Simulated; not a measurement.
Calculated with an electronic-structure code (gas phase, PBE0-D4/def2-TZVP geometries, no zero-point term in ΔE). CCSD(T)/CBS is the MP2 limit (def2-TZVPP, def2-QZVPP) plus CCSD(T) − MP2 in def2-TZVPP, frozen cores. This one scheme is used for every species. Functionals use def2-TZVPP. B3LYP here is the variant with VWN-RPA as its local correlation; programs differ in this. One conformer a species, not always the lowest.

`[CH3][AlH][SiH2]Cl` + `N[Si](O)(O)F` → `O[Si](O)(F)N[SiH2]Cl` + `[CH3][AlH2]`  (cleavage of the Si–Al bond)

CCSD(T)/CBS gives -65.4 kJ/mol.

Question: Another level gave -75.0 kJ/mol. Which?
A. SCS-MP2/def2-TZVPP
B. r2SCAN/def2-TZVPP
C. B3LYP-D4/def2-TZVPP
D. PBE0/def2-TZVPP

Answer: A. SCS-MP2/def2-TZVPP -75.0, B3LYP-D4 -66.9, r2SCAN -60.9, PBE0 -48.9 kJ/mol.

Largest T1 diagnostic among the species: 0.011.

From PBE to PBE0 (25 % exact exchange), in def2-TZVPP and without D4, ΔE moves by −6.3 kJ/mol. The D4 term adds −7.7 kJ/mol with B3LYP and −4.3 kJ/mol with PBE0; it sums over pairs of atoms, weighted by their polarisabilities, and B3LYP, whose exchange is more repulsive, gets the larger term.

CCSD(T)/CBS has its own doubt, a few kJ/mol and more with outer-core shells, so smaller differences from it don't rank the levels.

Wall-clock times of runs on species here (7 to 12 atoms): PBE0-D4/def2-TZVPP single point (4 runs), 1.1 to 9.6 s each on 2 to 4 threads, plus one NVIDIA H100 GPU for one of the runs; CCSD(T)/def2-QZVPP single point, 6.2 min on 2 threads. They ran on various AMD EPYC and Intel Xeon processors (where recorded). Some hosts and some GPUs were shared, so the times are rough. The program was a development build.
